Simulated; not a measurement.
Reactions of CH6OSSn (`C[O][SnH2][SH]`).

Program: an electronic-structure code. Geometries: PBE0-D4/def2-TZVP. ΔE: electronic, gas phase. CCSD(T)/CBS adds triple-zeta CCSD(T) − MP2 to the extrapolated MP2 energy (def2 sets, frozen cores). This one scheme is used for every species. DFT in def2-TZVPP. B3LYP here is the variant with VWN-RPA as its local correlation; programs differ in this. def2 core potentials past Kr. For Se, Sn, Zr outer-core shells are correlated without core-valence functions, which leaves a few kJ/mol of doubt a bond. Scalar relativity is left out up to krypton. One conformer a species, not always the lowest. Close contacts that the SMILES don't draw, and that count in the energies: H···Zr 2.72 Å in `C[Se][Zr]([F])([F])[Cl]`.

```csv
reaction,CCSD(T)/CBS(def2) (eV)
`C[O][SnH2][SH]` + H–F → `[F][SnH2][SH]` + CH₃OH,-0.38
`C[O][SnH2][SH]` + HCl → `[SH][SnH2][Cl]` + CH₃OH,-0.77
`C[O][SnH2][SH]` + NH₃ → `C[O][SnH2][NH2]` + H₂S,?
`C[O][SnH2][SH]` + `C[SeH]` → `C[O][SnH2][Se]C` + H₂S,?
`C[O][SnH2][SH]` + `[F][Zr]([F])([Cl])[SeH]` → `C[Se][Zr]([F])([F])[Cl]` + `[OH][SnH2][SH]`,-0.60
`C[O][SnH2][SH]` + `C[SiH2]N[SiH3]` → `C[SiH2]N(C)[SiH3]` + `[OH][SnH2][SH]`,-0.23
`C[O][SnH2][SH]` + CH₃NH₂ → `C[NH][SnH2][O]C` + H₂S,0.63
```

Q: Fill in the missing values. (Best estimate.)

A: Computed: `C[O][SnH2][SH]` + NH₃ → `C[O][SnH2][NH2]` + H₂S: +0.64 eV; `C[O][SnH2][SH]` + `C[SeH]` → `C[O][SnH2][Se]C` + H₂S: -0.25 eV.

Largest T1 diagnostic: 0.016, for `[F][Zr]([F])([Cl])[SeH]`.

Wall-clock times of runs on species here (2 to 16 atoms): PBE0-D4/def2-TZVPP single point (18 runs), 0.15 to 4.6 s each on 2 to 4 threads, plus one NVIDIA H100 GPU for 4 of the runs; PBE0-D4/def2-TZVP vibrational analysis (15 runs), 1.2 s to 2.2 min each on 2 to 4 threads, plus one NVIDIA H100 GPU for 2 of the runs. They ran on various AMD EPYC, Arm Neoverse and Intel Xeon processors (where recorded). Some hosts and some GPUs were shared, and the program was a development build.
